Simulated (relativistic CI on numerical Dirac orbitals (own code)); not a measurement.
Sensitivity of the levels of Rg73+ to α and to the nuclear radius

Calculated at this level of theory: Dirac-Coulomb-Breit CI, KLI orbitals optimised for each configuration, derivatives by finite differences, unscaled Slater integrals, QED left out (own radial code, finite nucleus).

Configuration list (outside the closed core [Ar] 3d10): 4s2.4p6.4d2, 4s2.4p6.4d.4f, 4s2.4p6.4f2, 4s2.4p5.4d3, 4s2.4p4.4d4, 4s.4p6.4d2.4f, 4p6.4d4, 4s2.4p6.4f.5s. Levels of other configurations are missing.

With x = (α/α₀)² − 1 an excitation energy changes as ω = ω₀ + qx; K = 2q/ω₀ is the relative enhancement. Terms are leading LS components, so labels can repeat. The field-shift factor is F = δν/δ⟨r²⟩ for the transition from the lowest level.

Lowest level 4s2.4p6.4d2 3F_2.

```tsv
Level	ω₀ (cm⁻¹)	q (cm⁻¹)	F (GHz/fm²)
4s2.4p6.4d2 3P_0	127353	14080	0.982
4s2.4p6.4d2 3F_3	1229503	1.314e+06	340
4s2.4p6.4d2 3P_2	1284826	1.316e+06	341
4s2.4p6.4d2 3P_1	1309031	1.321e+06	343
4s2.4p6.4d2 1G_4	1312633	1.313e+06	346
4s2.4p5.4d3 3D°_2	2499053	242600	407
4s2.4p6.4d2 3F_4	2504081	2.629e+06	681
4s2.4p5.4d3 3P°_1	2546370	257900	420
4s2.4p6.4d2 1D_2	2548324	2.634e+06	685
4s2.4p5.4d3 3P°_0	2550782	242300	422
4s2.4p5.4d3 3F°_3	2567292	240300	404
4s2.4p6.4d2 1S_0	2665806	2.638e+06	688
4s2.4p5.4d3 5F°_3	3657160	1.547e+06	745
```

At this charge energies of transitions that change n are usually good to better than 1 %, and those within a shell (Δn = 0) to a few per cent.

Problem. Which transition from the lowest level has the largest |K|?

Solution. 4s2.4p6.4d2 3F_3 at 1229503 cm⁻¹, K = 2.14.
